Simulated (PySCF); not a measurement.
# Rn⁸⁰⁺ (radon, charge +80): Hartree-Fock from Schrödinger to Dirac-Coulomb-Breit

Occupied: 1s1/2, 2s1/2, 2p1/2. Hartree-Fock calculated with PySCF 2.14 in an even-tempered Gaussian basis (15 s from 24 bohr⁻², ratio 2.7; 13 p from 29 bohr⁻², ratio 2.7), Gaussian nucleus throughout. NR is non-relativistic, sf-X2C the spin-free one-electron X2C Hamiltonian, X2C adds the bare one-electron spin-orbit term, X2C-SNSO screens it by Boettger's factors, DC is four-component Dirac-Coulomb, and the Gaunt and Breit terms are added at first order (total energies over the DC spinors, levels after relaxing the spinors in that mean field). QED terms are absent. Levels marked empty are virtual spinors of this ion.

| Hamiltonian | E (hartree) | E − E(DC) (hartree) | CPU seconds |
| --- | --- | --- | --- |
| X2C | -12239.5947 | 3.4590 | 0.24 |
| X2C-SNSO | -12234.7956 | 8.2581 | 0.24 |
| DC | -12243.0537 | 0.0000 | 13 |
| DC+Gaunt | -12225.6846 | 17.3692 | 21 |
| DC+Breit | -12226.5469 | 16.5068 | 59 |

```csv
level (eV),X2C,X2C-SNSO,DC,DC+Gaunt,DC+Breit
1s1/2,-108710.9,-108715.1,-108829.6,-108483.9,-108495.0
2s1/2,-26720.8,-26722.0,-26739.7,-26701.7,-26705.2
2p1/2,-26428.2,-26363.7,-26385.5,-26307.9,-26315.8
2p3/2 (empty),-22998.0,-23016.1,-23020.1,-22986.1,-22994.0
3s1/2 (empty),-11134.1,-11134.4,-11139.0,-11128.3,-11129.9
```

Weight of the small component: 1s1/2 0.109, 2s1/2 0.0268, 2p1/2 0.0267, 2p3/2 0.0234, 3s1/2 0.0111.

Koopmans' value for the highest occupied level at DC+Breit: 26315.8 eV, against an ionisation energy of 26310 ± 150 eV (theoretical estimate listed by NIST; NIST Atomic Spectra Database, ionization energies); the former lacks relaxation, correlation, QED and recoil.

The whole ladder took 96 s of wall time on 1 thread of Neoverse-N1 (shared host), launched as `OMP_NUM_THREADS=1 python relrun2.py TASK.json OUT` (a driver that calls PySCF for each Hamiltonian).
